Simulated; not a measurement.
Program: an electronic-structure code.

Input:

```yaml
crystal:
  periodic: [false, false, false]
  atoms:
    - { symbol: Si, position_ang: [0.1867, 0.7278, 0.0165] }
    - { symbol: F, position_ang: [1.5022, 0.2577, -1.4157] }
    - { symbol: "N", position_ang: [-0.5824, 1.1537, -1.3907] }
    - { symbol: H, position_ang: [0.5454, 0.7354, -1.9772] }
    - { symbol: H, position_ang: [1.045, 1.6979, 0.7112] }
    - { symbol: Si, position_ang: [-0.2278, -1.2042, 1.1983] }
    - { symbol: H, position_ang: [-1.4526, 1.5944, -1.6194] }
    - { symbol: H, position_ang: [-1.3373, -0.9863, 2.1403] }
    - { symbol: H, position_ang: [0.9274, -1.6421, 1.9909] }
    - { symbol: H, position_ang: [-0.6066, -2.3343, 0.3458] }
magnetization:
  spin_polarized: true
basis:
  gaussian: { orbitals: STO-3G }
hamiltonian:
  xc: r2scanh
  dispersion: d4
md:
  timestep: 0.5
  n_steps: 25
  ensemble: nvt_langevin
  temperature: 100.0
  initial_velocities: maxwell_boltzmann
  seed: 851411
  temperature_schedule: [{ n_steps: 500, end_temperature: 100.0 }]
```

Launched with:

```bash
$ dft run input.yaml --threads 1 --pin off --max-ram 2048MiB --backend cpu --events-out ev --progress --plain --runs-dir out
```

Question: What happens when this is run?

Answer: The program refused the input.

```
Error: invalid value for `md.temperature_schedule`: takes 500 steps (the sum of its n_steps), more than the run's md.n_steps: 25 — raise that, or shorten the schedule
```

The r2SCANh-D4/STO-3G dynamics run behind this (10 atoms in its input) lasted 0.02 s of wall time on one thread of Arm Neoverse V2. The host was shared, so the time is rough. The program was a development build.
